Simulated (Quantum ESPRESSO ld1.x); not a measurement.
The numbers below are computed, except where a source is named.
At0.4+, configuration [Ar] 3d10 4s(up 1, down 0.6) 4p6 4d10 4f14 5s2 5p6 5d10 6s2 6p5 (fractional occupations, a model configuration). Code: ld1.x of Quantum ESPRESSO 7.5. Model: scalar-relativistic Kohn-Sham, LDA (Slater exchange, VWN5 correlation), spin-polarised, spherical densities, point nucleus; open shells are filled with parallel spins first.

Unscreened Slater integrals over Kohn-Sham orbitals (eV). They are taken over the spin-up orbitals.

\begin{tabular}{lr}
integral & value \\ \hline
F0(6p,6p) & 9.8314 \\
F2(6p,6p) & 5.2891 \\
F0(6p,6s) & 10.986 \\
G1(6p,6s) & 6.6542 \\
F0(6p,5d) & 12.217 \\
F2(6p,5d) & 3.7485 \\
G1(6p,5d) & 1.2697 \\
G3(6p,5d) & 1.1235 \\
F0(6s,6s) & 12.842 \\
F0(6s,5d) & 15.248 \\
G2(6s,5d) & 2.8981 \\
F0(5d,5d) & 22.156 \\
F2(5d,5d) & 11.664 \\
F4(5d,5d) & 7.8540 \\
\end{tabular}

Derived for the open shells (J is the average intra-shell exchange parameter used in DFT+U). 6p: J = F2/5 = 1.058 eV.

The calculation behind this needed 0.98 s on one thread (processor not recorded).
